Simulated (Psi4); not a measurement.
HF2OS, charge +1, singlet, at a GFN2-xTB geometry; MP2/6-31G (Psi4).

Starting point, a job that works:

Psi4 was given this input:
```
memory 2 GB

molecule mol {
1 1
O 
S  1 1.522609
F  2 1.598601 1 102.551411
F  2 1.598601 1 102.551410 3 -96.999917
H  1 0.971321 2 141.527187 4 -48.499960
}

set {
  basis 6-31g
  reference rhf
}

energy('mp2')
print_variables()
```

It converges to -671.65692 Eh.

Edit:
```diff
-energy('mp2')
+energy('mpp2')
 print_variables()
```

Problem. Predict the outcome of the edited job.

Solution. The method is misspelt. The program stops before any SCF cycle: `psi4.driver.p4util.exceptions.MissingMethodError: Method=mpp2 is not available for any derivative level. Did you mean? ep2 mp2 omp2 mp3 mp4 mp5 mp6 mp7 mp8 mp9 mp10 mp11 mp12 mp13 mp14 mp15 mp16 mp17 mp18 mp19 mp20 mp21 mp22 mp23 mp24 mp25 mp26 mp27 mp28 mp29 `.

Edit:
```diff
 S  1 1.522609
-F  2 1.598601 1 102.551411
+F  5 1.598601 1 102.551411
 F  2 1.598601 1 102.551410 3 -96.999917
```

Problem. What happens when this is run?

Solution. Row 3 of the Z-matrix refers to an atom that comes later. The program stops before any SCF cycle: `Fatal Error: Error finding defined anchor atom 5`.

Edit:
```diff
 S  1 1.522609
-F  2 1.598601 1 102.551411
+F  2 1.598601 1 1.789860
 F  2 1.598601 1 102.551410 3 -96.999917
```

Problem. What does the program do after this edit?

Solution. The angle in row 3 of the Z-matrix is in radians. The program stops before any SCF cycle: `qcelemental.exceptions.ValidationError: Following atoms are too close: [(0, np.int64(2), np.float64(0.09027683295763086))]`.
